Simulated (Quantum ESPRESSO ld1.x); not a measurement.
Question: These are the eigenvalues of the occupied orbitals of an atom or ion with whole-number occupations (hartree). All-electron calculation, Dirac Kohn-Sham, relativistic LDA (MacDonald-Vosko exchange, VWN5 correlation), spin-unpolarised, spherical densities, point nucleus. Program: ld1.x of Quantum ESPRESSO 7.5.

| orbital | eigenvalue |
|---|---|
| 1s1/2 | -4727.4737 |
| 2s1/2 | -1104.1275 |
| 2p1/2 | -1078.0812 |
| 2p3/2 | -920.5927 |
| 3s1/2 | -443.3917 |
| 3p1/2 | -433.9706 |
| 3p3/2 | -391.0286 |

Which element is it, and in what charge state? The configuration may be excited. Open shells, if any, fill j = l - 1/2 first.

Answer: Z = 94, plutonium, charge +79: Pu79+ in [Ne] 3s2 3p3. The list shows which subshells hold electrons but not how many an open one holds; the 1s level, -4727.5 hartree, gives Z - s = 97.2 by -(Z - s)^2/2, which with screening and relativity narrows Z to a few neighbours, and the depths of the outer levels then fix element, charge and occupations together.

Time and hardware: the run behind this took 0.79 s of wall time on one thread (processor not recorded).
